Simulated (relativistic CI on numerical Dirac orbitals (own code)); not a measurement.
Computed by Dirac-Coulomb-Breit CI, separate exchange-only KLI orbitals for each configuration, a model potential for QED, unscaled Slater integrals (own radial code, finite nucleus).

CI space (outside the closed core [Ar] 3d10): 4s²4p⁶4d¹⁰4f¹³, 4s²4p⁶4d⁹4f¹⁴, 4s²4p⁶4d¹⁰4f¹²5s, 4s²4p⁶4d¹⁰4f¹¹5s², 4s²4p⁶4d¹⁰4f¹²5p, 4s²4p⁵4d¹⁰4f¹⁴, 4s²4p⁶4d¹⁰4f¹¹5s5p, 4s²4p⁶4d⁹4f¹³5s, 4s²4p⁶4d¹⁰4f¹²5d, 4s²4p⁶4d⁹4f¹²5s², 4s²4p⁶4d¹⁰4f¹¹5s5d, 4s²4p⁶4d¹⁰4f¹¹5p², 4s²4p⁶4d⁸4f¹⁴5s, 4s4p⁶4d¹⁰4f¹⁴, 4s²4p⁶4d¹⁰4f¹²5f, 4s²4p⁶4d⁹4f¹³5p, 4s²4p⁶4d⁹4f¹²5s5p, 4s²4p⁶4d¹⁰4f¹¹5p5d, 4s²4p⁶4d⁸4f¹⁴5p, 4s²4p⁶4d¹⁰4f¹²6s, 4s²4p⁶4d¹⁰4f¹²5g, 4s²4p⁶4d⁸4f¹³5s², 4s²4p⁶4d⁹4f¹²5p², 4s²4p⁶4d¹⁰4f¹¹5d², 4s²4p⁶4d⁹4f¹³5d, 4s²4p⁵4d¹⁰4f¹²5s², 4s²4p⁶4d¹⁰4f¹²6p, 4s²4p⁶4d⁸4f¹⁴5d, 4s²4p⁵4d⁹4f¹⁴5s, 4s²4p⁵4d¹⁰4f¹³5s, 4s²4p⁶4d¹⁰4f¹²6d, 4s²4p⁶4d¹⁰4f¹²7s, 4s²4p⁶4d⁹4f¹³6s, 4p⁶4d¹⁰4f¹⁴5s. Levels of other configurations are missing.

At this charge energies of transitions that change n are usually good to better than 1 %, and those within a shell (Δn = 0) to a few per cent.

Outline of the computed level scheme of Mt LI. Lowest level of each configuration: 4s²4p⁶4d¹⁰4f¹³ ²F°7/2 at 0.000 eV; 4s²4p⁶4d¹⁰4f¹²5s ⁴H13/2 at 391.932 eV; 4s²4p⁶4d¹⁰4f¹²5p ⁴G°11/2 at 499.264 eV; 4s²4p⁶4d⁹4f¹⁴ ²D5/2 at 499.604 eV.

Some strong electric-dipole decays among the lowest 45 levels: 4s²4p⁶4d⁹4f¹⁴ ²D5/2 → 4s²4p⁶4d¹⁰4f¹³ ²F°7/2 (3.9e+12 s⁻¹); 4s²4p⁶4d⁹4f¹⁴ ²D5/2 → 4s²4p⁶4d¹⁰4f¹³ ²F°5/2 (1.6e+11 s⁻¹); 4s²4p⁶4d¹⁰4f¹²5p ²H°11/2 → 4s²4p⁶4d¹⁰4f¹²5s ²I13/2 (5.8e+10 s⁻¹); 4s²4p⁶4d¹⁰4f¹²5p ²F°7/2 → 4s²4p⁶4d¹⁰4f¹²5s ⁴F9/2 (5.8e+10 s⁻¹); 4s²4p⁶4d¹⁰4f¹²5p ⁴G°11/2 → 4s²4p⁶4d¹⁰4f¹²5s ⁴H13/2 (5.7e+10 s⁻¹); 4s²4p⁶4d¹⁰4f¹²5p ²K°13/2 → 4s²4p⁶4d¹⁰4f¹²5s ²I11/2 (5.0e+10 s⁻¹); 4s²4p⁶4d¹⁰4f¹²5p ²I°13/2 → 4s²4p⁶4d¹⁰4f¹²5s ²H11/2 (4.9e+10 s⁻¹); 4s²4p⁶4d¹⁰4f¹²5p ²G°9/2 → 4s²4p⁶4d¹⁰4f¹²5s ²F7/2 (4.7e+10 s⁻¹).

LS names give the leading component of a level, which can be under half, so a name can repeat, a term be missing and a line seem to break the LS rules.

Run time: the run behind this took 17 s (wall time) on one thread (processor not recorded).
